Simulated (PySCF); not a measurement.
These compounds are isomers of formula C7H9FN2.

A. `C1=C(NNC)C=CC(F)=C1`
B. `FC1=CC(NNC)=CC=C1`
C. SMILES c1c(C(C)C)cnnc1F

Spectrum 1. 13C{1H} NMR (computed): δ 176.5 (C), 157.7 (C), 152.8 (CH), 116.7 (CH), 38.7 (CH), 26.1 (CH3).

Spectrum 2. 13C{1H} NMR (computed): δ 174.0 (C), 155.0 (C), 136.6 (CH), 111.5 (CH), 110.0 (CH), 101.8 (CH), 40.4 (CH3).

Spectrum 3. 13C{1H} NMR (computed): δ 165.5 (C), 149.0 (C), 121.8 (CH), 116.0 (CH), 39.9 (CH3).

[PySCF 2.14.0 with density-fitted response routines: geometry: GFN2-xTB; NMR shieldings at PBE0/pcSseg-1/GIAO; in vacuum; non-relativistic; one computed conformer; one averaged value for each set of equivalent atoms]

Chemical shifts δ = σref − σ; 13C (σ = 186.93 ppm) against TMS, all at this level. Splittings of carbon signals by F and P are missing where no couplings were computed. Shifts are as computed. Against solution values, carbons near 30 ppm lie about +3 ppm off and those near 130 ppm about +5 ppm. Of 1211 compounds with measured shifts, 218 miss one by over three times the rms of a fit or turn the order of signals round; such compounds aren't used in these exercises.

Q: Which spectrum belongs to which compound?

A: 1–C, 2–B, 3–A.

- Spectrum 1 (C): 6 13C signals; δC 176.5 is an aromatic carbon bearing fluorine; δC 152.8 is an aromatic CH next to a ring nitrogen.
- Spectrum 2 (B): 7 13C signals; δC 174.0 is an aromatic carbon bearing fluorine; δC 155.0 is an aromatic carbon bearing nitrogen.
- Spectrum 3 (A): 5 13C signals; δC 165.5 is an aromatic carbon bearing fluorine; δC 149.0 is an aromatic carbon bearing nitrogen.

Time and hardware: 3 timed runs behind this (PBE0/pcSseg-1 NMR shielding; inputs of 19 atoms) took 61 s to 1.7 min of wall time each, on one thread of Arm Neoverse N1 (where recorded). Some hosts were shared with other jobs, which can slow a run.
